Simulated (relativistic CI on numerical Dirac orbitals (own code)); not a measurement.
**Energy levels of No LVIII**

These numbers are calculated, not measured: Dirac-Coulomb-Breit CI, separate exchange-only KLI orbitals for each configuration, QED by a radiative potential, unscaled Slater integrals (own radial code, finite nucleus).

CI space (outside the closed core [Ar] 3d10): 4s²4p⁶4d⁹, 4s²4p⁶4d⁸4f, 4s²4p⁵4d¹⁰, 4s²4p⁵4d⁹4f, 4s4p⁶4d¹⁰, 4s4p⁶4d⁹4f, 4s²4p⁶4d⁸5s, 4s²4p⁶4d⁷4f5s, 4s²4p⁶4d⁸5p, 4s²4p⁶4d⁸5d, 4s²4p⁵4d⁹5s. Double excitations out of closed p, d and f shells are left out; levels of such configurations are missing from the list, as are those of other unlisted configurations, and high levels can miss mixing partners.

The lowest level is 4s²4p⁶4d⁹ ²D5/2, with 100 % of that term; Hund's rules for 4s²4p⁶4d⁹ give ²D with J = 5/2, in agreement.

```
No.  Configuration  Term     J   E (eV)    %  Next component (%)  Lifetime (s)
  1      4s²4p⁶4d⁹    ²D   5/2    0.000  100                                  
  2      4s²4p⁶4d⁹    ²D   3/2   94.036  100                          1.43e-07
  3    4s²4p⁶4d⁸4f   ²F°   5/2  326.890   28              26 ⁴F°      6.04e-10
  4    4s²4p⁶4d⁸4f   ⁴P°   3/2  329.237   35              20 ⁴D°      7.98e-11
  5    4s²4p⁶4d⁸4f   ⁴F°   7/2  330.351   39              20 ²G°      3.19e-10
  6    4s²4p⁶4d⁸4f   ²I°  13/2  333.343   45              31 ⁴I°              
  7    4s²4p⁶4d⁸4f   ⁴G°   9/2  335.139   33              23 ²H°      3.32e-04
  8    4s²4p⁶4d⁸4f   ²F°   5/2  335.717   38              19 ⁴F°      1.61e-08
  9    4s²4p⁶4d⁸4f   ⁴H°  11/2  337.316   36              30 ²H°      3.06e-03
 10    4s²4p⁶4d⁸4f   ²G°   7/2  340.788   34              23 ⁴F°      6.97e-09
 11    4s²4p⁶4d⁸4f   ²D°   3/2  341.805   48              24 ⁴D°      7.26e-09
 12    4s²4p⁶4d⁸4f   ²H°   9/2  344.797   37              25 ²G°      3.75e-04
 13    4s²4p⁶4d⁸4f   ²P°   1/2  345.759   50              46 ⁴D°      4.00e-08
 14    4s²4p⁶4d⁸4f   ²F°   5/2  356.567   52              23 ⁴G°      1.67e-08
 15    4s²4p⁶4d⁸4f   ⁴I°  15/2  358.367   82              18 ²K°      9.97e-06
 16    4s²4p⁶4d⁸4f   ²P°   1/2  359.034   47              31 ²S°      1.53e-09
 17    4s²4p⁶4d⁸4f   ²G°   9/2  359.766   53              32 ⁴F°      2.16e-06
 18    4s²4p⁶4d⁸4f   ⁴H°  13/2  362.071   68              28 ²I°      9.06e-06
 19    4s²4p⁶4d⁸4f   ²P°   3/2  365.088   34   25 4s²4p⁵4d¹⁰ ²P°      2.87e-11
 20    4s²4p⁶4d⁸4f   ²F°   7/2  365.205   49              23 ⁴D°      1.69e-09
 21    4s²4p⁶4d⁸4f   ²H°  11/2  365.752   47              46 ⁴G°      6.17e-06
 22    4s²4p⁶4d⁸4f   ²G°   9/2  371.989   46              37 ⁴F°      5.11e-06
 23    4s²4p⁶4d⁸4f   ²D°   5/2  375.384   47              27 ²F°      5.31e-10
 24    4s²4p⁶4d⁸4f   ⁴G°  11/2  375.625   50              41 ²H°      4.78e-06
 25    4s²4p⁶4d⁸4f   ²D°   3/2  378.757   37              35 ²P°      1.24e-11
 26    4s²4p⁶4d⁸4f   ²G°   7/2  386.426   23              22 ²F°      1.04e-12
 27    4s²4p⁶4d⁸4f   ²F°   5/2  386.720   26              20 ²D°      9.98e-13
 28    4s²4p⁶4d⁸4f   ²F°   7/2  386.750   52              22 ⁴D°      4.38e-10
 29     4s²4p⁵4d¹⁰   ²P°   3/2  394.609   52  12 4s²4p⁶4d⁸4f ²P°      1.43e-12
 30    4s²4p⁶4d⁸4f   ⁴F°   3/2  417.607   75              13 ²D°      3.77e-10
 31    4s²4p⁶4d⁸4f   ⁴D°   1/2  422.092   43              33 ⁴P°      2.44e-10
 32    4s²4p⁶4d⁸4f   ⁴F°   5/2  422.784   35              35 ⁴G°      9.89e-11
 33    4s²4p⁶4d⁸4f   ⁴I°  11/2  425.111   61              24 ²I°      1.12e-07
 34    4s²4p⁶4d⁸4f   ⁴D°   3/2  426.062   33              28 ²P°      8.10e-11
 35    4s²4p⁶4d⁸4f   ⁴H°   9/2  426.266   48              30 ²G°      1.13e-07
 36    4s²4p⁶4d⁸4f   ⁴H°   7/2  427.058   35              27 ⁴G°      9.24e-11
 37    4s²4p⁶4d⁸4f   ²K°  13/2  428.766   77              15 ²I°      4.41e-07
 38    4s²4p⁶4d⁸4f   ²G°   9/2  431.466   31              26 ²H°      2.11e-07
 39    4s²4p⁶4d⁸4f   ²D°   5/2  432.652   33              29 ²F°      2.76e-09
 40    4s²4p⁶4d⁸4f   ⁴D°   1/2  435.074   59              21 ²P°      1.79e-09
 41    4s²4p⁶4d⁸4f   ²F°   7/2  435.553   44              29 ²G°      4.40e-11
 42    4s²4p⁶4d⁸4f   ⁴D°   3/2  440.245   51              22 ²D°      7.54e-11
 43    4s²4p⁶4d⁸4f   ⁴G°   5/2  441.848   34              27 ²D°      4.96e-11
 44    4s²4p⁶4d⁸4f   ²I°  11/2  442.458   69              21 ²H°      3.59e-07
 45    4s²4p⁶4d⁸4f   ⁴G°   7/2  443.046   47              29 ²G°      7.38e-11
 46    4s²4p⁶4d⁸4f   ²H°   9/2  445.295   48              30 ²G°      3.11e-07
 47    4s²4p⁶4d⁸4f   ⁴F°   9/2  449.543   50              34 ⁴G°      1.59e-07
 48    4s²4p⁶4d⁸4f   ²P°   1/2  451.550   31              29 ⁴P°      1.47e-10
 49    4s²4p⁶4d⁸4f   ⁴I°  13/2  452.411   58              27 ²I°      1.04e-07
 50    4s²4p⁶4d⁸4f   ²G°   7/2  453.353   41              22 ⁴F°      2.04e-08
 51    4s²4p⁶4d⁸4f   ²D°   3/2  453.814   35              29 ²P°      6.60e-11
 52    4s²4p⁶4d⁸4f   ⁴H°  11/2  455.108   45              28 ⁴G°      1.13e-07
 53    4s²4p⁶4d⁸4f   ⁴P°   5/2  455.775   32              27 ⁴D°      3.42e-11
 54    4s²4p⁶4d⁸4f   ²K°  15/2  456.463   82              18 ⁴I°      3.96e-07
 55    4s²4p⁶4d⁸4f   ²F°   7/2  458.533   35              27 ²G°      2.75e-09
 56    4s²4p⁶4d⁸4f   ²F°   5/2  460.035   54              23 ²D°      6.17e-11
 57    4s²4p⁶4d⁸4f   ⁴G°  11/2  460.779   37              29 ²I°      1.74e-07
 58    4s²4p⁶4d⁸4f   ²H°   9/2  461.217   37              29 ⁴F°      1.31e-07
 59    4s²4p⁶4d⁸4f   ²D°   3/2  466.474   49              20 ⁴P°      1.08e-10
 60    4s²4p⁶4d⁸4f   ⁴G°   9/2  469.158   54              34 ²G°      1.43e-07
 61    4s²4p⁶4d⁸4f   ²I°  13/2  469.483   85              10 ⁴H°      3.42e-07
 62    4s²4p⁶4d⁸4f   ⁴D°   7/2  469.958   49              22 ²G°      2.41e-10
 63    4s²4p⁶4d⁸4f   ²D°   5/2  471.405   49              25 ⁴D°      2.12e-11
 64    4s²4p⁶4d⁸4f   ²G°   9/2  471.777   65              28 ²H°      3.43e-07
 65    4s²4p⁶4d⁸4f   ²G°   7/2  471.921   42              39 ²F°      1.29e-10
 66    4s²4p⁶4d⁸4f   ²H°  11/2  472.409   68              17 ⁴G°      3.20e-07
 67    4s²4p⁶4d⁸4f   ²D°   5/2  478.301   62              18 ⁴G°      1.48e-13
 68    4s²4p⁶4d⁸4f   ²F°   7/2  480.081   85               6 ²G°      9.68e-14
 69    4s²4p⁶4d⁸4f   ²F°   5/2  482.790   43              28 ²D°      2.29e-13
 70    4s²4p⁶4d⁸4f   ²P°   3/2  485.505   65   19 4s²4p⁵4d¹⁰ ²P°      8.50e-14
```

Energies count from the lowest computed level; ° marks odd parity; lifetimes are radiative, by E1, M1, E2, M2, E3 decay to levels of this space only; some are left blank where a channel outside the calculation adds to the decay or the decay crosses a small, uncertain gap.

The mean weight of the leading LS term, summed over parents, in these 70 levels is 50 %, and that of the leading jj configuration (from the same eigenvectors) 94 %, so jj coupling describes them better and the LS labels are nominal.

At this charge energies of transitions that change n are usually good to better than 1 %, and those within a shell (Δn = 0) to a few per cent.

LS names give the leading component of a level, which can be under half, so a name can repeat, a term be missing and a line seem to break the LS rules.

Timing: the calculation behind this took 0.95 s on one thread of Intel Xeon Platinum 8375C (Ice Lake). The host was shared, so the time is rough.
